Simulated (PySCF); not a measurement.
C₂H₇OSi, charge +1, singlet, geometry from GFN2-xTB (a state made from the parent by changing its charge); SVWN5/STO-3G run with PySCF.

Input for PySCF:
```python
from pyscf import gto, scf, dft

mol = gto.Mole()
mol.atom = '''
    C     1.679491   -0.766761    0.183277
    Si   -0.013842    0.003422   -0.000573
    C    -1.718840   -0.713433    0.297205
    O     0.129601    1.497829   -0.489672
    H     1.861910   -1.101416    1.204342
    H     1.797713   -1.639542   -0.458690
    H     2.456393   -0.045361   -0.080145
    H    -2.325441   -0.689471   -0.610554
    H    -2.260992   -0.149238    1.058992
    H    -1.679054   -1.749449    0.630904
    H    -0.457451    2.225101   -0.702342
'''
mol.basis = 'sto-3g'
mol.charge = 1
mol.spin = 0
mol.verbose = 4
mol.build()

mf = dft.RKS(mol)
mf.xc = 'lda,vwn'
mf.diis_space = 2
mf.kernel()
```

Task: Predict the main parts of the log of this PySCF run.

Result: 
```
PySCF version 2.14.0

[INPUT] verbose = 4
[INPUT] num. atoms = 11
[INPUT] num. electrons = 40
[INPUT] charge = 1
[INPUT] spin (= nelec alpha-beta = 2S) = 0
[INPUT] symmetry False subgroup None
[INPUT] Mole.unit = angstrom
[INPUT] Symbol           X                Y                Z      unit          X                Y                Z       unit  Magmom
[...]
nuclear repulsion = 168.972594440851
number of shells = 21
number of NR pGTOs = 93
number of NR cGTOs = 31
basis = sto-3g
ecp = {}

******** <class 'pyscf.dft.rks.RKS'> ********
method = RKS
initial guess = minao
damping factor = 0
level_shift factor = 0
DIIS = <class 'pyscf.scf.diis.CDIIS'>
diis_start_cycle = 1
diis_space = 2
diis_damp = 0
SCF conv_tol = 1e-09
SCF conv_tol_grad = None
SCF max_cycles = 50
direct_scf = True
direct_scf_tol = 1e-13
XC library pyscf.dft.libxc version 7.1.2
    S. Lehtola, C. Steigemann, M. J. T. Oliveira, and M. A. L. Marques,  SoftwareX 7, 1–5 (2018)
XC functionals = lda,vwn
    P. A. M. Dirac,  Math. Proc. Cambridge Philos. Soc. 26, 376 (1930)
    F. Bloch,  Z. Phys. 57, 545 (1929)
    S. H. Vosko, L. Wilk, and M. Nusair,  Can. J. Phys. 58, 1200 (1980)
radial grids:
    Treutler-Ahlrichs [JCP 102, 346 (1995); DOI:10.1063/1.469408] (M4) radial grids

becke partition: Becke, JCP 88, 2547 (1988); DOI:10.1063/1.454033
pruning grids: <function nwchem_prune>
grids dens level: 3
symmetrized grids: False
atomic radii adjust function: <function treutler_atomic_radii_adjust>
small_rho_cutoff = 0
Set gradient conv threshold to 3.16228e-05
Initial guess from minao.
tot grids = 130160
init E= -437.325697717663
[...]
cycle= 1 E= -436.93892547815  delta_E= 0.387  |g|= 0.689  |ddm|= 3.88
[...]
cycle= 2 E= -435.587371962589  delta_E= 1.35  |g|= 2.11  |ddm|= 3.45
[...]
cycle= 3 E= -437.08318665604  delta_E= -1.5  |g|= 0.308  |ddm|= 2.84
[...]
cycle= 4 E= -437.076504700373  delta_E= 0.00668  |g|= 0.351  |ddm|= 0.939
[...]
cycle= 5 E= -437.105164739759  delta_E= -0.0287  |g|= 0.18  |ddm|= 0.532
[...]
cycle= 6 E= -437.07192483466  delta_E= 0.0332  |g|= 0.343  |ddm|= 0.745
[...]
cycle= 7 E= -437.115090392282  delta_E= -0.0432  |g|= 0.0521  |ddm|= 0.535
[...]
cycle= 8 E= -437.114002247401  delta_E= 0.00109  |g|= 0.0758  |ddm|= 0.166
[...]
cycle= 9 E= -437.114735188763  delta_E= -0.000733  |g|= 0.06  |ddm|= 0.163
[...]
cycle= 10 E= -437.1150220527  delta_E= -0.000287  |g|= 0.0543  |ddm|= 0.149
[...]
cycle= 11 E= -437.11558639777  delta_E= -0.000564  |g|= 0.0327  |ddm|= 0.0862
[...]
cycle= 12 E= -437.114045911056  delta_E= 0.00154  |g|= 0.0739  |ddm|= 0.143
[...]
cycle= 13 E= -437.115832572688  delta_E= -0.00179  |g|= 0.0194  |ddm|= 0.117
[...]
cycle= 14 E= -437.115798923742  delta_E= 3.36e-05  |g|= 0.0215  |ddm|= 0.053
[...]
cycle= 15 E= -437.115787171674  delta_E= 1.18e-05  |g|= 0.0219  |ddm|= 0.0496
[...]
cycle= 16 E= -437.115750296457  delta_E= 3.69e-05  |g|= 0.025  |ddm|= 0.0613
[...]
cycle= 17 E= -437.115909437117  delta_E= -0.000159  |g|= 0.0112  |ddm|= 0.0387
[...]
cycle= 18 E= -437.11574824524  delta_E= 0.000161  |g|= 0.0242  |ddm|= 0.0469
[...]
cycle= 19 E= -437.115921341923  delta_E= -0.000173  |g|= 0.00971  |ddm|= 0.0418
[...]
cycle= 20 E= -437.115921447556  delta_E= -1.06e-07  |g|= 0.00969  |ddm|= 0.0256
[...]
cycle= 21 E= -437.115921600624  delta_E= -1.53e-07  |g|= 0.00936  |ddm|= 0.0209
[...]
cycle= 22 E= -437.11587938687  delta_E= 4.22e-05  |g|= 0.0148  |ddm|= 0.0316
[...]
cycle= 23 E= -437.1159424471  delta_E= -6.31e-05  |g|= 0.00531  |ddm|= 0.023
[...]
cycle= 24 E= -437.115918619245  delta_E= 2.38e-05  |g|= 0.00983  |ddm|= 0.0201
[...]
cycle= 25 E= -437.115940287119  delta_E= -2.17e-05  |g|= 0.00588  |ddm|= 0.0189
[...]
cycle= 26 E= -437.115940766323  delta_E= -4.79e-07  |g|= 0.00583  |ddm|= 0.0156
[...]
cycle= 27 E= -437.115943927386  delta_E= -3.16e-06  |g|= 0.00477  |ddm|= 0.0114
[...]
cycle= 28 E= -437.115921221773  delta_E= 2.27e-05  |g|= 0.00952  |ddm|= 0.0187
[...]
cycle= 29 E= -437.115948708248  delta_E= -2.75e-05  |g|= 0.00304  |ddm|= 0.0149
[...]
cycle= 30 E= -437.115944201749  delta_E= 4.51e-06  |g|= 0.00472  |ddm|= 0.0104
[...]
cycle= 31 E= -437.11594704271  delta_E= -2.84e-06  |g|= 0.00373  |ddm|= 0.00994
[...]
cycle= 32 E= -437.115946737805  delta_E= 3.05e-07  |g|= 0.00391  |ddm|= 0.0101
[...]
cycle= 33 E= -437.115949447442  delta_E= -2.71e-06  |g|= 0.00258  |ddm|= 0.00705
[...]
cycle= 34 E= -437.115940282332  delta_E= 9.17e-06  |g|= 0.0058  |ddm|= 0.011
[...]
cycle= 35 E= -437.115950554282  delta_E= -1.03e-05  |g|= 0.00189  |ddm|= 0.00929
[...]
cycle= 36 E= -437.115949701134  delta_E= 8.53e-07  |g|= 0.00246  |ddm|= 0.00589
[...]
cycle= 37 E= -437.11594993019  delta_E= -2.29e-07  |g|= 0.00229  |ddm|= 0.00544
[...]
cycle= 38 E= -437.115949257322  delta_E= 6.73e-07  |g|= 0.00273  |ddm|= 0.00664
[...]
cycle= 39 E= -437.115951033392  delta_E= -1.78e-06  |g|= 0.00142  |ddm|= 0.00459
[...]
cycle= 40 E= -437.115948221454  delta_E= 2.81e-06  |g|= 0.0032  |ddm|= 0.00605
[...]
cycle= 41 E= -437.115951215553  delta_E= -2.99e-06  |g|= 0.00122  |ddm|= 0.00537
[...]
cycle= 42 E= -437.115951082082  delta_E= 1.33e-07  |g|= 0.00138  |ddm|= 0.00354
[...]
cycle= 43 E= -437.11595109339  delta_E= -1.13e-08  |g|= 0.00134  |ddm|= 0.00303
[...]
cycle= 44 E= -437.115950470598  delta_E= 6.23e-07  |g|= 0.00193  |ddm|= 0.0043
[...]
cycle= 45 E= -437.115951498077  delta_E= -1.03e-06  |g|= 0.000792  |ddm|= 0.0031
[...]
cycle= 46 E= -437.115950804318  delta_E= 6.94e-07  |g|= 0.00163  |ddm|= 0.00318
[...]
cycle= 47 E= -437.115951486456  delta_E= -6.82e-07  |g|= 0.000812  |ddm|= 0.00295
[...]
cycle= 48 E= -437.115951477873  delta_E= 8.58e-09  |g|= 0.000838  |ddm|= 0.00222
[...]
cycle= 49 E= -437.115951510924  delta_E= -3.31e-08  |g|= 0.000754  |ddm|= 0.00173
[...]
cycle= 50 E= -437.115951107676  delta_E= 4.03e-07  |g|= 0.00133  |ddm|= 0.00274
SCF not converged.
SCF energy = -437.115951107676
```

Convergence was not reached.
